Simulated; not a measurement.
Species: [B6H6]2- (charge -2, multiplicity 1), formula H$_{6}$B$_{6}$.

Question: How many basis functions does frozen-core CCSD(T)/def2-TZVPD // PBE0-D3(BJ)/def2-SVPD use, how many core orbitals are frozen, and how many electrons are correlated?

Answer: 276 basis functions and 6 frozen orbitals, which leaves 26 correlated electrons. Core time is of the order of minutes.
